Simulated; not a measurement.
Tb+, configuration [Xe] 4f9 6s1. Method: scalar-relativistic Kohn-Sham, AM05, spin-polarised, spherical densities, finite nucleus; open shells are filled with parallel spins first (spin-orbit coupling, left out, can overturn this in heavy ions); Fermi nuclear charge, rms radius 5.06 fm; computed with a radial shooting solver on a logarithmic mesh with Libxc functionals.

Radial electron density D(r) = 4 pi r^2 rho(r):

```
   r/bohr * D(r) (the largest magnitude, 116, reaches the edge; | marks zero)
 0.003087 |           *
 0.004184 |                *
 0.005715 |                       *
 0.007746 |                               *
  0.01058 |                                     *
  0.01434 |                                        *
  0.01959 |                                       *
  0.02655 |                                    *
  0.03628 |                                      *
  0.04916 |                                                *
  0.06663 |                                                      *
  0.09103 |                                               *
   0.1234 |                                        *
   0.1685 |                                               *
   0.2284 |                                          *
   0.3121 |                       *
   0.4229 |                      *
   0.5778 |                      *
    0.783 |            *
    1.061 |      *
     1.45 |   *
    1.965 | *
    2.684 |*
    3.638 *
     4.97 *
    6.736 *
    9.202 *
```

D(r) has 4 maxima, at r = 0.0148, 0.0666, 0.186, 0.508 bohr, and minima at 0.0285, 0.121, 0.363 bohr, inside which lie 1.94, 11.14, 29.45 electrons.

Run time: the calculation behind this needed 0.4 s on one thread (processor not recorded).
